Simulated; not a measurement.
Coulomb parameter of the 5f shell of the protactinium ion Pa3+ in the model configuration [Rn] 5f1 7p1, as a second difference U = [E(n + 0.25) + E(n - 0.25) - 2 E(n)] / (0.25)^2 with all orbitals relaxed. "Bare": the charge of the atom changes with n. "Screened": the 7p shell takes up the change at fixed total charge, which measures U(5f,5f) + U(7p,7p) - 2 U(5f,7p). Method: scalar-relativistic Kohn-Sham, PBEsol, spin-unpolarised, spherical densities, finite nucleus; Fermi nuclear charge, rms radius 5.6995 fm; computed with a radial shooting solver on a logarithmic mesh with Libxc functionals.

| case | configuration | E - E(n) (eV) |
|---|---|---|
| start | [Rn] 5f1 7p1 | 0.000 |
| bare +0.25 | [Rn] 5f1.25 7p1 | -7.261 |
| bare -0.25 | [Rn] 5f0.75 7p1 | 8.114 |
| screened +0.25 | [Rn] 5f1.25 7p0.75 | -3.069 |
| screened -0.25 | [Rn] 5f0.75 7p1.25 | 3.352 |

U(bare) = 13.644 eV, U(screened by 7p) = 4.524 eV, against the Slater integral F0(5f,5f) = 17.688 eV with frozen orbitals.

Run times: 5 timed runs behind this took 0.16 to 0.17 s of wall time each (median 0.17 s), on one thread (processor not recorded).
